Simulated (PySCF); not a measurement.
The vertical singlet excitations below were computed for one of the candidates. Method used: TDDFT wB97X-D/def2-SVPD, vertical, gas phase, core orbitals frozen in the response in PySCF. Geometries: GFN2-xTB, one conformer each.

```tsv
state	E (eV)	f
S1	7.16	0.020
S2	7.72	0.016
S3	7.94	0.0036
S4	8.06	0.024
S5	8.24	0.0087
S6	8.54	0.0017
S7	8.65	0.0057
S8	8.76	0.0062
```

Orbital energies (eV): HOMO-3 -11.31, HOMO-2 -11.15, HOMO-1 -10.28, HOMO -10.12, LUMO 1.64, LUMO+1 2.18, LUMO+2 2.50.

Problem. Which structure fits?
A. `CO[C@@H]1O[Si@H](F)O[SiH2]1`
B. `C=C1OCC=C[SiH2]O1`
C. `C=C1CO[SiH2]C(=C)O1`

Solution. A. Its S1, at 7.16 eV, is the highest among the candidates; the nearest of the others has S1 at 5.92 eV. S1 is HOMO→LUMO (74%), HOMO-1→LUMO (18%). Löwdin shares by element: HOMO oxygen 42% or more, carbon 21% or more, silicon 10% or more (atoms not listed hold the other 27%); LUMO silicon 37% or more, hydrogen 21% or more, oxygen 10% or more (atoms not listed hold the other 32%). At the same level the other candidates give, for their lowest levels:
- `C=C1CO[SiH2]C(=C)O1`: 5.70 eV (f 0.289); 6.28 eV (f 0.014); 6.53 eV (f 0.155); 6.56 eV (f 0.119); 6.71 eV (f 0.080); T1 3.84 eV; HOMO -8.37, LUMO 1.20 eV
- `C=C1OCC=C[SiH2]O1`: 5.92 eV (f 0.015); 6.65 eV (f 0.003); 6.76 eV (f 0.162); 6.81 eV (f 0.104); 6.99 eV (f 0.396); T1 4.35 eV; HOMO -8.58, LUMO 1.14 eV
Triplets come from the Tamm–Dancoff approximation.

Without π bonds the low states are Rydberg-like; a valence basis with one diffuse set may place them up to an eV too high.

Timing: 3 timed runs behind this (TDDFT wB97X-D/def2-SVPD; inputs of 15 to 16 atoms) took 71 s to 1.7 min of wall time each, on one thread of Arm Neoverse N1 or Arm Neoverse V1. The hosts were shared, so the times are rough.
